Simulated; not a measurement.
Fm V, configuration [Xe] 4f14 5d10 5f12 6p6 (not the ground configuration). All-electron calculation, scalar-relativistic Kohn-Sham, PBE, spin-unpolarised, spherical densities, point nucleus. Program: a radial shooting solver on a logarithmic mesh with Libxc functionals.

Local quantities along the radius. ELF = 1/(1 + alpha^2) is the electron localisation function; alpha = (tau - tau_W)/tau_unif compares the Pauli kinetic energy density with that of the uniform gas. tau is taken from the large components.

```
   r/bohr * ELF (the largest magnitude, 1, reaches the edge; | marks zero)
 0.000915 |                                                      *
  0.00124 |                                                      *
 0.001681 |                                                      *
 0.002278 |                                                      *
 0.003062 |                                                      *
  0.00415 |                                                      *
 0.005624 |                                                     *
 0.007623 |                                                 *
  0.01025 |                                      *
  0.01389 |                     *
  0.01882 |                  *
  0.02551 |                               *
   0.0343 |                                        *
  0.04648 |                                  *
    0.063 |                   *
  0.08538 |                            *
   0.1148 |                                     *
   0.1556 |                     *
   0.2108 |                        *
   0.2858 |                                      *
   0.3842 |                      *
   0.5207 |                      *
   0.7057 |                                   *
   0.9564 |                       *
    1.286 |                     *
    1.743 |                       *
    2.362 |         *
    3.201 |*
    4.303 *
```

On this mesh the ELF has minima near r = 0.016, 0.063, 0.18, 0.45, 1.1 bohr, which separate the shells, and maxima near 0.034 (0.75), 0.11 (0.70), 0.29 (0.71), 0.71 (0.65), 1.5 (0.44).

Run time: the run behind this took 0.27 s of wall time on one thread (processor not recorded).
